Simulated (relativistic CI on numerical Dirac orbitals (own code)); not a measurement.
Energy levels of Rf59+

Method of calculation: Dirac-Coulomb-Breit CI, separate exchange-only KLI orbitals for each configuration, model QED (radiative potential, 1s self-energy scaled to tabulated hydrogen-like ionisation energies), unscaled Slater integrals (own radial code, finite nucleus).

Configurations in the expansion (outside the closed core [Ar] 3d10): 4s2 4p6 4d9, 4s2 4p6 4d8 4f, 4s2 4p5 4d10, 4s2 4p5 4d9 4f, 4s 4p6 4d10, 4s 4p6 4d9 4f, 4s2 4p6 4d8 5s, 4s2 4p6 4d7 4f 5s, 4s2 4p6 4d8 5p, 4s2 4p6 4d8 5d, 4s2 4p5 4d9 5s. Double excitations out of closed p, d and f shells are left out; levels of such configurations are missing from the list, as are those of other unlisted configurations, and high levels can miss mixing partners.

The lowest level is 4s2 4p6 4d9 2D_5/2, with 100 % of that term; Hund's rules for 4s2 4p6 4d9 give 2D with J = 5/2, in agreement.

| No. | Configuration | Term | J | E (Ry) | % | Landé g | Lifetime (s) |
| --- | --- | --- | --- | --- | --- | --- | --- |
| 1 | 4s2 4p6 4d9 | 2D | 5/2 | 0.0000 | 100 | 1.190 |  |
| 2 | 4s2 4p6 4d9 | 2D | 3/2 | 7.6375 | 100 | 0.788 | 1.06e-07 |
| 3 | 4d8(1D) 4f | 2F° | 5/2 | 24.7373 | 28 | 1.133 | 5.47e-10 |
| 4 | 4d8(3F) 4f | 4P° | 3/2 | 24.9209 | 35 | 1.472 | 6.52e-11 |
| 5 | 4d8(3F) 4f | 4F° | 7/2 | 25.0053 | 38 | 1.137 | 2.43e-10 |
| 6 | 4d8(3F) 4f | 2I° | 13/2 | 25.2196 | 45 | 1.062 |  |
| 7 | 4d8(3F) 4f | 4G° | 9/2 | 25.3608 | 33 | 1.092 | 3.65e-04 |
| 8 | 4d8(1D) 4f | 2F° | 5/2 | 25.4115 | 38 | 1.085 | 4.28e-09 |
| 9 | 4d8(3F) 4f | 4H° | 11/2 | 25.5243 | 36 | 1.088 | 2.78e-03 |
| 10 | 4d8(1D) 4f | 2G° | 7/2 | 25.7899 | 34 | 1.061 | 1.05e-08 |
| 11 | 4d8(1D) 4f | 2D° | 3/2 | 25.8673 | 48 | 0.905 | 5.18e-09 |
| 12 | 4d8(1D) 4f | 2H° | 9/2 | 26.0903 | 37 | 1.025 | 3.72e-04 |
| 13 | 4d8(1D) 4f | 2P° | 1/2 | 26.1613 | 50 | 0.407 | 5.57e-08 |
| 14 | 4d8(1S) 4f | 2F° | 5/2 | 26.9865 | 53 | 0.886 | 1.32e-08 |
| 15 | 4d8(3F) 4f | 4I° | 15/2 | 27.2928 | 82 | 1.167 | 7.00e-06 |
| 16 | 4d8(3F) 4f | 2P° | 1/2 | 27.3472 | 47 | 1.294 | 1.69e-09 |
| 17 | 4d8(3F) 4f | 2G° | 9/2 | 27.4007 | 53 | 1.156 | 1.80e-06 |
| 18 | 4d8(3F) 4f | 4H° | 13/2 | 27.5753 | 68 | 1.170 | 6.42e-06 |
| 19 | 4d8(3F) 4f | 2F° | 7/2 | 27.8133 | 50 | 1.148 | 1.70e-09 |
| 20 | 4d8(1D) 4f | 2H° | 11/2 | 27.8510 | 47 | 1.155 | 4.53e-06 |
| 21 | 4d8(1D) 4f | 2P° | 3/2 | 27.8985 | 36 | 1.209 | 1.57e-11 |
| 22 | 4d8(1D) 4f | 2G° | 9/2 | 28.3249 | 46 | 1.153 | 3.81e-06 |
| 23 | 4d8(1D) 4f | 2D° | 5/2 | 28.5779 | 48 | 1.123 | 5.26e-10 |
| 24 | 4d8(3F) 4f | 4G° | 11/2 | 28.6000 | 50 | 1.158 | 3.57e-06 |
| 25 | 4d8(3P) 4f | 2D° | 3/2 | 28.8456 | 38 | 1.156 | 9.80e-12 |
| 26 | 4d8(1S) 4f | 2F° | 7/2 | 29.4419 | 52 | 1.143 | 1.83e-10 |
| 27 | 4d8(1D) 4f | 2F° | 7/2 | 29.4745 | 24 | 1.093 | 8.92e-13 |
| 28 | 4d8(1G) 4f | 2F° | 5/2 | 29.4854 | 26 | 1.134 | 8.66e-13 |
| 29 | 4s2 4p5 4d10 | 2P° | 3/2 | 30.3617 | 56 | 1.349 | 1.32e-12 |
| 30 | 4d8(3P) 4f | 4F° | 3/2 | 32.1228 | 75 | 0.552 | 2.99e-10 |
| 31 | 4d8(3F) 4f | 4D° | 1/2 | 32.4626 | 43 | 1.268 | 1.93e-10 |
| 32 | 4d8(3F) 4f | 4G° | 5/2 | 32.5147 | 36 | 0.852 | 8.70e-11 |
| 33 | 4d8(3F) 4f | 4I° | 11/2 | 32.6829 | 61 | 0.964 | 8.31e-08 |
| 34 | 4d8(3F) 4f | 4D° | 3/2 | 32.7639 | 32 | 1.016 | 7.61e-11 |
| 35 | 4d8(3F) 4f | 4H° | 9/2 | 32.7728 | 48 | 0.996 | 8.37e-08 |
| 36 | 4d8(3F) 4f | 4H° | 7/2 | 32.8320 | 36 | 0.898 | 8.63e-11 |
| 37 | 4d8(1G) 4f | 2K° | 13/2 | 32.9579 | 77 | 0.959 | 3.27e-07 |
| 38 | 4d8(3P) 4f | 2G° | 9/2 | 33.1631 | 31 | 0.979 | 1.56e-07 |
| 39 | 4d8(1G) 4f | 2D° | 5/2 | 33.2598 | 32 | 1.036 | 3.25e-09 |
| 40 | 4d8(3P) 4f | 4D° | 1/2 | 33.4497 | 59 | 0.594 | 3.52e-09 |
| 41 | 4d8(1G) 4f | 2F° | 7/2 | 33.4767 | 43 | 1.054 | 4.02e-11 |
| 42 | 4d8(3P) 4f | 4D° | 3/2 | 33.8339 | 50 | 0.970 | 6.99e-11 |
| 43 | 4d8(3P) 4f | 4G° | 5/2 | 33.9557 | 35 | 1.000 | 4.56e-11 |
| 44 | 4d8(1G) 4f | 2I° | 11/2 | 33.9937 | 69 | 0.971 | 2.69e-07 |
| 45 | 4d8(3P) 4f | 4G° | 7/2 | 34.0425 | 47 | 0.987 | 6.55e-11 |

Energies count from the lowest computed level; ° marks odd parity; lifetimes are radiative, by E1, M1, E2, M2, E3 decay to levels of this space only; some are left blank where a channel outside the calculation adds to the decay or the decay crosses a small, uncertain gap. Percentages are summed over parent terms; the parents shown are those of the largest component, closed shells are left out there.

The mean weight of the leading LS term, summed over parents, in these 45 levels is 48 %, and that of the leading jj configuration (from the same eigenvectors) 96 %, so jj coupling describes them better and the LS labels are nominal.

At this charge energies of transitions that change n are usually good to better than 1 %, and those within a shell (Δn = 0) to a few per cent.

LS names give the leading component of a level, which can be under half, so a name can repeat, a term be missing and a line seem to break the LS rules.

Timing: the run behind this needed 0.57 s of wall time on one thread of Intel Xeon 6975P-C (Granite Rapids). The host was shared with other jobs.
